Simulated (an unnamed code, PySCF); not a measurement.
C5H12Se, singlet, at a GFN2-xTB geometry, with bond 15-10 at 1.4 times its length. Base run: CASSCF(4,5)/STO-3G (PySCF).

The PySCF input:
```python
from pyscf import gto, scf, mcscf
import numpy

mol = gto.M(
    atom='''
Se    0.26222981   -0.06533534    0.97131463
C     1.40408263   -0.98414946   -0.35676167
C     0.68478520   -2.01040394   -1.20889155
H     2.16567545   -1.46361149    0.26170818
H     1.88334566   -0.21461260   -0.96277665
H    -0.02045887   -1.53706490   -1.88782292
H     0.14173952   -2.71480500   -0.58254788
H     1.40883311   -2.56431474   -1.80517902
C    -0.89375482    1.14049556   -0.14393306
C    -2.12872514    0.41495735   -0.64940141
C    -0.10522776    1.80278489   -1.25677960
H    -1.19250803    1.89404833    0.59306107
H    -2.80443243    1.12538668   -1.12448787
H    -1.86664439   -0.34666069   -1.37968853
H    -2.86442632   -0.25591603    0.50329325
H     0.79564474    2.27317375   -0.86686121
H    -0.71599860    2.57135212   -1.72859342
H     0.17625550    1.08064127   -2.02085715
''',
    basis='sto-3g',
    verbose=4,
)

mf = scf.RHF(mol)
mf.kernel()
mc = mcscf.CASSCF(mf, 5, 4)
mc.fix_spin_(ss=0.0)
mc.kernel()
occ = numpy.linalg.eigvalsh(mc.fcisolver.make_rdm1(mc.ci, mc.ncas, mc.nelecas))[::-1]
ss = mc.fcisolver.spin_square(mc.ci, mc.ncas, mc.nelecas)[0]
print('natural occupations', occ.round(4), ' <S^2>', round(ss, 4))
```

Programs used: unnamed code, PySCF; a row that names a program was run with it.

The base run was repeated with changes; each row names its change, and settings that it needs were set with it.

```csv
change,ΔE vs base (kcal/mol),natural occupations,<S^2> of the state
base,0.000,1.96 1.96 0.04 0.04 0.00,0.00
orbitals = fixed (CASCI); correction = SC-NEVPT2,___,2.00 1.99 0.01 0.00 0.00,0.00
code = unnamed,___,-,-
"active space = 4 electrons, 6 orbitals",-0.156,1.96 1.96 0.04 0.04 0.00 0.00,0.00
correction = SC-NEVPT2,-171.9,1.96 1.96 0.04 0.04 0.00,0.00
orbitals = fixed (CASCI),___,2.00 1.99 0.01 0.00 0.00,0.00
fix_spin_ = off,0.000,1.96 1.96 0.04 0.04 0.00,0.00
"active space = 10 electrons, 9 orbitals",-40.05,2.00 1.98 1.96 1.96 1.92 0.08 0.04 0.04 0.02,0.00
state_average = 2 states,12.15,-,-
conv_tol = 1e-5,0.202,1.96 1.96 0.04 0.04 0.00,0.00
"active space = 4 electrons, 3 orbitals",11.67,2.00 1.96 0.04,0.00
```

### Question
Fill in the missing entries.

### Answer

- orbitals = fixed (CASCI); correction = SC-NEVPT2, ΔE vs base (kcal/mol): -164.7
- code = unnamed, ΔE vs base (kcal/mol): -13.66
- orbitals = fixed (CASCI), ΔE vs base (kcal/mol): 19.83

Active orbitals are taken around the Fermi level unless the row says otherwise; CASSCF can end in different local minima, and two programs can end on different orbitals. State-averaged rows give the lowest state.
